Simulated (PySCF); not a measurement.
Isomers of C9H8N2, mass 144.069 u with the commonest isotopes. Method used: PySCF, PBE0-D3(BJ)/def2-SVP geometry optimisation, gas phase. One conformer each, none proved a minimum here; rigid rotors.

Task: Order these by rotational constant C, largest first.
A. 5-methylquinoxaline (`Cc1cccc2nccnc12`)
B. 2-methylquinoxaline (`Cc1cnc2ccccc2n1`)
C. `[CH:1]#[C:2][c:3]1[cH:4][c:5]([C:6](=[CH2:7])[CH3:8])[n:9][cH:10][n:11]1` with C4–C5–C6–C7 180°

Result: A (742.6 MHz), B (674.4 MHz), C (565.1 MHz).

Task: Order these by rotational constant A, largest first.
A. 5-methylquinoxaline (`Cc1cccc2nccnc12`)
B. `[CH:1]#[C:2][c:3]1[cH:4][c:5]([C:6](=[CH2:7])[CH3:8])[n:9][cH:10][n:11]1` with C4–C5–C6–C7 180°
C. `Cc1cnc2ccccc2n1` (2-methylquinoxaline)

Result: C (2854 MHz), B (2236 MHz), A (1920 MHz).

Task: Order these by rotational constant B, smallest first.
A. 5-methylquinoxaline, `Cc1cccc2nccnc12`
B. 2-methylquinoxaline (`c1(C)cnc2ccccc2n1`)
C. `[CH:1]#[C:2][c:3]1[cH:4][c:5]([C:6](=[CH2:7])[CH3:8])[n:9][cH:10][n:11]1` with C4–C5–C6–C7 180°

Result: C (752.5 MHz), B (878.1 MHz), A (1202 MHz).

```csv
SMILES,point group,Ia (u·Å²),Ib (u·Å²),Ic (u·Å²),κ,μa (D),μb (D),μc (D)
Cc1cccc2nccnc12,Cs,263.23,420.44,680.56,-0.22,0.57,0.36,0.00
C#Cc1cc(C(=C)C)ncn1,Cs,225.99,671.56,894.38,-0.78,0.81,2.58,0.00
Cc1cnc2ccccc2n1,Cs,177.08,575.51,749.42,-0.81,0.23,0.25,0.00
Cc1ccc2nccnc2c1,Cs,176.19,586.57,759.60,-0.82,1.16,0.05,0.00
```

Cost: 4 timed runs behind this (PBE0-D3(BJ)/def2-SVP geometry optimisation; inputs of 19 atoms) needed 78 s to 2.7 min of wall time each, on one thread of Intel Xeon Platinum 8259CL or Intel Xeon Platinum 8488C (where recorded). Some hosts were shared with other jobs.
